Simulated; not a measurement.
Saddle point of C2H6F2Si, closed shell (C₂H₆F₂Si (CC[SiH](F)F) → C₂H₆ (CC) + SiF₂; bonds formed: C2–H4; bonds broken: Si1–C2, Si1–H4), PBE0-D4/def2-TZVP structure:

Si1  (-0.950, 1.546, 0.117)
C2  (0.560, 0.059, -0.273)
C3  (0.124, -1.373, -0.082)
H4  (-0.727, 0.716, -1.084)
F5  (0.077, 2.720, 0.462)
F6  (-1.392, 0.888, 1.504)
H7  (1.089, 0.476, 0.597)
H8  (1.187, 0.226, -1.151)
H9  (-0.407, -1.753, -0.958)
H10  (-0.540, -1.472, 0.780)
H11  (0.978, -2.034, 0.089)
(Å)

Energies are electronic, without zero-point energy. Barriers and step energies count from the start structure reached by relaxing down the imaginary mode; all methods use the PBE0-D4 structures, on which another method's saddle can fall below an end. Basis: def2-TZVPP, with def2-QZVPP for the basis limit; cores frozen in the correlated methods. B3LYP uses VWN-RPA correlation. Extrapolation: Hartree–Fock as exp(−7.88 √X), correlation as X^−2.97.

| method | barrier (eV) | step energy (eV) |
| --- | --- | --- |
| SPW92 | 3.291 | 1.494 |
| PBE-D4 | ? | 1.296 |
| BLYP-D4 | 3.468 | 1.136 |
| r2SCAN-D4 | ? | 1.576 |
| B97M-V | 3.686 | 1.400 |
| PBE0-D4 | 3.753 | 1.493 |
| B3LYP-D4 | 3.759 | 1.310 |
| r2SCAN0-D4 | 3.905 | 1.654 |
| BHLYP-D4 | 4.173 | 1.503 |
| CAM-B3LYP-D4 | 3.966 | 1.396 |
| wB97X-V | ? | 1.499 |
| wB97M-V | 3.921 | 1.316 |
| B2PLYP | 3.881 | 1.377 |
| PBE-QIDH | 4.029 | 1.636 |
| RPA on PBE | 3.799 | 1.303 |
| HF | 4.789 | 1.541 |
| MP2 | 3.994 | 1.561 |
| CCSD | 4.069 | 1.440 |
| CCSD(T) | 3.902 | 1.425 |

Task: Fill in the withheld barriers. (An estimate is asked for; the value comes from the calculation.)

Result: Computed: wB97X-V 4.048; PBE-D4 3.394; r2SCAN-D4 3.649 eV. Each is the energy of the saddle less that of the start structure, by the same method.

For comparison, the barrier by CCSD(T) at an estimated basis limit (MP2 extrapolated from triple and quadruple zeta, plus CCSD(T) − MP2 in triple zeta) is 3.871 eV.

T1 diagnostic: at most 0.014. The restricted Hartree–Fock reference is unstable towards an unrestricted one at one or more of these structures. A large double-excitation amplitude points to some diradical character; no triplet was computed.

Losses and insertions of silylenes and their heavier kin drive the gas-phase chemistry of silicon and germanium vapour deposition.

For scale, one of the runs: CCSD(T)/def2-TZVPP, 250 basis functions, launched by `dft run in.yaml --threads 8 --pin off --events-out ev --progress --plain --max-ram 19148MiB`. The run took 56 s on 8 CPU threads of an Intel Xeon Platinum 8259CL (shared host), with 5.6 GiB of host memory at its peak.
